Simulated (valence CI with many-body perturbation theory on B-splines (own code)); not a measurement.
# Mc⁸³⁺: calculated level list

Computed by relativistic CI+MBPT: four valence electrons over a frozen Dirac-Fock core [Ar] 3d10, radial functions for each j: 11 s, 11 p, 10 d, 8 f, 5 g, 2 h, with the one-electron correlation potential Σ1 (screened to all orders), the two-electron term Σ2, the three-electron term Σ3, Breit, model QED; selected single and double excitations, second order for the rest, scaled by the run's own slope (own B-spline code, finite nucleus).

The last digits are not significant, and no measured levels were compared; by estimate large intervals hold to a few tenths of a per cent, small ones and those within an open d or f shell to about a per cent. Among the levels kept, up to 480 cm⁻¹ of a level comes from second order outside the variational space, and about a tenth of that is noise between levels of different J, which matters for small intervals. The list stops below the first excitations out of the core. The start configuration was taken from a lighter ion of the sequence.

Levels 91 to 135 of 145, with energies above the lowest level, (4s^2 4p1/2^2) J=0. "Leading %" is the weight of the configuration and term that name the level; weights of strongly mixed levels are sums over their largest components and can fall short. In the jj column 3d3/2^4 stands for four electrons in 3d with j = 3/2. Lifetimes count E1, E2, E3, M1 and M2 decay at the calculated energies, and are blank where another channel may lead or the interval is too uncertain; long ones can be off by a factor of two.

```tsv
No.	Configuration	Term	J	E (Ry)	Leading %	Second component	Lifetime	Leading jj
91	4s²4p4f	³D	3	231.24	42	39 % 4s²4p4f ¹F	921 fs	4s^2 4p3/2 4f7/2 (98 %)
92	4s²4p4f	³F	4	231.37	60	33 % 4s²4p4f ¹G	648 fs	4s^2 4p3/2 4f7/2 (92 %)
93	4s²4p4f	¹D	2	232.33	57	35 % 4s²4p4f ³D	703 fs	4s^2 4p3/2 4f7/2 (97 %)
94	4p³4d	³F°	4	234.59	48	21 % 4p³4d ⁵D°	49.7 fs	4p1/2^2 4p3/2 4d5/2 (93 %)
95	4p³4d	³D°	2	235.31	32	20 % 4p³4d ³P°	43.9 fs	4p1/2^2 4p3/2 4d5/2 (93 %)
96	4p³4d	³D°	3	236.50	42	14 % 4p³4d ¹F°	45.7 fs	4p1/2^2 4p3/2 4d5/2 (90 %)
97	4p³4d	³D°	1	237.09	28	26 % 4p³4d ¹P°	46.1 fs	4p1/2^2 4p3/2 4d5/2 (91 %)
98	4s²4p5s	³P°	0	238.48	100		9.56 fs	4s^2 4p1/2 5s (100 %)
99	4s²4p5s	³P°	1	238.63	67	33 % 4s²4p5s ¹P°	8.20 fs	4s^2 4p1/2 5s (100 %)
100	4s4p4d²	⁵G°	3	238.90	24	14 % 4s4p4d² ⁵F°	195 fs	4s 4p1/2 4d3/2 4d5/2 (73 %)
101	4s4p4d²	⁵G°	4	239.10	18	17 % 4s4p4d² ³H°	311 fs	4s 4p1/2 4d3/2 4d5/2 (69 %)
102	4s4p4d²	⁵D°	2	239.23	20	10 % 4s4p4d² ⁵F°	237 fs	4s 4p1/2 4d3/2 4d5/2 (83 %)
103	4s4p4d²	⁵P°	1	239.56	35	34 % 4s4p4d² ⁵D°	269 fs	4s 4p1/2 4d3/2 4d5/2 (96 %)
104	4s4p4d²	³H°	5	239.99	21	16 % 4s4p4d² ¹H°	2.49 ps	4s 4p1/2 4d3/2 4d5/2 (65 %)
105	4s4p²4f	⁵G°	2	240.47	25	25 % 4s4p²4f ⁵F°	296 fs	4s 4p1/2 4p3/2 4f5/2 (79 %)
106	4s4p4d²	³H°	4	240.51	22	15 % 4s4p4d² ³G°	145 fs	4s 4p1/2 4d3/2 4d5/2 (80 %)
107	4s4p²4f	⁵G°	3	240.52	33	14 % 4s4p²4f ³G°	173 fs	4s 4p1/2 4p3/2 4f5/2 (73 %)
108	4s4p²4f	⁵F°	1	240.57	71	11 % 4s4p²4f ³D°	376 fs	4s 4p1/2 4p3/2 4f5/2 (96 %)
109	4s²4d²	³F	4	240.88	74	23 % 4s²4d² ¹G	167 fs	4s^2 4d5/2^2 (96 %)
110	4s4p4d²	³G°	3	240.89	35	16 % 4s4p4d² ³F°	117 fs	4s 4p1/2 4d3/2 4d5/2 (83 %)
111	4s4p²4f	⁵G°	4	241.19	27	13 % 4s4p²4f ³F°	78.3 fs	4s 4p1/2 4p3/2 4f5/2 (62 %)
112	4s²4d²	¹D	2	241.24	47	44 % 4s²4d² ³P	173 fs	4s^2 4d5/2^2 (98 %)
113	4s4p²4f	³G°	4	241.37	31	13 % 4s4p²4f ¹G°	61.7 fs	4s 4p1/2 4p3/2 4f5/2 (76 %)
114	4s4p4d²	³D°	2	241.41	20	10 % 4s4p4d² ⁵G°	185 fs	4s 4p1/2 4d3/2 4d5/2 (85 %)
115	4s4p²4f	³F°	3	241.51	19	9 % 4s4p²4f ⁵F°	50.5 fs	4s 4p1/2 4p3/2 4f5/2 (58 %)
116	4s4p4d²	³D°	1	241.68	46	12 % 4s4p4d² ³P°	202 fs	4s 4p1/2 4d3/2 4d5/2 (87 %)
117	4s4p4d²	³P°	0	241.93	49	26 % 4s4p4d² ⁵D°	249 fs	4s 4p1/2 4d3/2 4d5/2 (97 %)
118	4s4p²4f	³F°	2	241.95	22	16 % 4s4p²4f ³D°	47.9 fs	4s 4p1/2 4p3/2 4f5/2 (65 %)
119	4s²4d²	¹S	0	242.44	62	36 % 4s²4d² ³P	173 fs	4s^2 4d5/2^2 (98 %)
120	4s4p²4f	³P°	1	242.59	29	29 % 4s4p²4f ⁵D°	235 fs	4s 4p1/2 4p3/2 4f5/2 (89 %)
121	4p²4d²	³F	2	242.60	41	20 % 4p²4d² ⁵G	1.62 ps	4p1/2^2 4d3/2^2 (99 %)
122	4s4p4d²	³G°	3	242.64	12	11 % 4s4p²4f ³G°	18.3 fs	4s 4p1/2 4d3/2 4d5/2 (56 %)
123	4s4p²4f	³P°	0	242.73	63	35 % 4s4p²4f ⁵D°	421 fs	4s 4p1/2 4p3/2 4f5/2 (98 %)
124	4s4p²4f	³G°	3	242.78	11	10 % 4s4p4d² ⁵D°	24.0 fs	4s 4p1/2 4d3/2 4d5/2 (51 %)
125	4s4p²4f	³H°	5	242.80	23	15 % 4s4p²4f ⁵G°	228 fs	4s 4p1/2 4p3/2 4f5/2 (62 %)
126	4s4p4d²	³P°	2	242.81	21	12 % 4s4p4d² ⁵D°	21.3 fs	4s 4p1/2 4d3/2 4d5/2 (72 %)
127	4s4p²4f	³G°	3	243.07	42	10 % 4s4p²4f ⁵F°	26.6 fs	4s 4p1/2 4p3/2 4f5/2 (76 %)
128	4s4p²4f	³D°	2	243.22	20	7 % 4s4p²4f ¹D°	22.7 fs	4s 4p1/2 4d3/2 4d5/2 (47 %)
129	4s4p²4f	³H°	4	243.25	14	14 % 4s4p4d² ³F°	24.7 fs	4s 4p1/2 4d3/2 4d5/2 (46 %)
130	4s4p²4f	³F°	2	243.56	42	16 % 4s4p²4f ¹D°	21.2 fs	4s 4p1/2 4p3/2 4f5/2 (93 %)
131	4s4p4d²	¹P°	1	243.92	12	11 % 4s4p4d² ³D°	16.7 fs	4s 4p1/2 4d3/2 4d5/2 (66 %)
132	4p²4d²	³P	0	243.94	59	24 % 4p²4d² ⁵D	1.60 ps	4p1/2^2 4d3/2^2 (99 %)
133	4s4p²4f	³H°	4	244.07	22	15 % 4s4p²4f ³G°	35.6 fs	4s 4p1/2 4p3/2 4f5/2 (57 %)
134	4s4p²4f	³F°	2	244.13	18	10 % 4s4p²4f ³D°	20.1 fs	4s 4p1/2 4p3/2 4f5/2 (52 %)
135	4s4p²4f	³D°	1	244.45	42	13 % 4s4p²4f ¹P°	22.5 fs	4s 4p1/2 4p3/2 4f5/2 (66 %)
```

Where two levels of one J and parity lie close, their mixing, g and order are uncertain.

The run behind this took 2.2 min of wall time on one thread of Arm Neoverse V2. The host was shared with other jobs, which can slow a run.
